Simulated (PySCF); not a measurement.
Geometry:
| atom | x (Å) | y (Å) | z (Å) |
| --- | --- | --- | --- |
| C1 | -0.733 | -0.193 | -0.022 |
| B2 | 0.780 | 0.173 | -0.016 |
| Cl3 | 2.031 | -1.055 | 0.001 |
| Cl4 | 1.293 | 1.853 | 0.000 |
| H5 | -1.174 | 0.111 | 0.944 |
| H6 | -0.921 | -1.264 | -0.168 |
| H7 | -1.269 | 0.385 | -0.793 |

[PySCF 2.14.0 with density-fitted response routines: geometry from PBE0-D3(BJ)/def2-SVP; PBE0/pcSseg-1 with gauge-including orbitals; no solvent model; one averaged value for each set of equivalent atoms; no relativistic terms; one computed conformer]

Chemical shifts δ = σref − σ; 13C, 1H against TMS; BF3·OEt2 for 11B; HCl for 35Cl, all at this level.

```
   atoms  nucleus  count  δ (ppm)
H5/H6/H7       1H      3     1.20
      C1      13C      1        ?
      B2      11B      1     66.0
 Cl3/Cl4     35Cl      2        ?
```

Task: Estimate the values marked ?.

Result: 
- C1: 15.9 ppm, methyl carbon bonded to B
- Cl3/Cl4: 285 ppm, chlorine bonded to B

A carbon bonded to boron is broadened by the quadrupolar boron nucleus and is often missing from a measured spectrum. Shifts are as computed. Against solution values, carbons near 30 ppm lie about +2 ppm off and those near 130 ppm about +5 ppm. Of 1211 compounds with measured shifts, 218 miss one by over three times the rms of a fit or turn the order of signals round; such compounds aren't used in these exercises.

Timing: the PBE0/pcSseg-1 NMR shielding run behind this (7 atoms in its input) took 4.1 s of wall time on one thread (processor not recorded).
